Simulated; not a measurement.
`[CH3][Sn]([CH3])([OH])[OH]` → `[CH3][Sn][CH3]` + `OO` at 700 K and 1 bar (stannylene formation by 1,1-elimination).

Isolated molecules relaxed with PBE0-D4/def2-TZVP; ΔE leaves out vibrations. CBS: MP2 limit from def2 TZ/QZ plus the TZ coupled-cluster correction, frozen cores. This one scheme is used for every species. Elements past krypton have def2 core potentials. For Sn outer-core shells are correlated without core-valence functions, which leaves a few kJ/mol of doubt a bond. Each species was taken in one conformer, which may not be the lowest.

| species | CCSD(T)/CBS energy (Eh) | H − E (kJ/mol) | S (J/(mol·K)) |
| --- | --- | --- | --- |
| `[CH3][Sn]([CH3])([OH])[OH]` | -445.35687 | 359.4 | 562.0 |
| `[CH3][Sn][CH3]` | -293.72612 | 246.5 | 431.7 |
| `OO` | -151.44260 | 101.5 | 268.2 |

H − E and S are ideal-gas, rigid-rotor, harmonic terms from PBE0-D4/def2-TZVP, for one conformer and one mirror image of each species. 1 Eh = 2625.50 kJ/mol, R = 8.31446 J/(mol·K).

Task: By hand: ΔE, ΔH, ΔS and ΔG.

Result: ΔE = (-293.72612) + (-151.44260) − (-445.35687) = 0.18815 Eh = 494.0 kJ/mol. Δ(H − E) = 246.5 + 101.5 − 359.4 = -11.4, so ΔH = 482.6 kJ/mol. ΔS = 431.7 + 268.2 − 562.0 = 137.9 J/(mol·K). ΔG = 482.6 − 700 × (137.9)/1000 = 386.1 kJ/mol.

Task: By hand: the equilibrium constant, and the temperature at which ΔG would vanish if ΔH and ΔS stayed fixed.

Result: log₁₀ K = −ΔG/(RT ln 10) = -28.8. ΔG = 0 at ΔH/ΔS = 3500 K, far beyond where these terms or the molecules hold.

The number of gas molecules changes by +1, which sets the sign of ΔS. A doubt of 5 kJ/mol in ΔE shifts log₁₀ K by 0.4 here. Other conformers and mirror images would add mixing entropy, several J/(mol·K) or more a flexible species. Modes under 60 cm⁻¹, often nearly free rotors, make the harmonic entropy too high. These are equilibria of isolated gas molecules and say nothing of rates. Largest T1 diagnostic: 0.013 (customary marks: 0.02 for closed shells, 0.045 for open ones).

Wall times of runs on species here (4 to 13 atoms): PBE0-D4/def2-TZVP relaxation (3 runs), 7.5 s to 2.2 min each; PBE0-D4/def2-TZVP vibrational analysis (3 runs), 4 s to 4.9 min each. They ran on 2 to 4 threads of Arm Neoverse V2 (where recorded). Some hosts were shared with other jobs. The program was a development build.
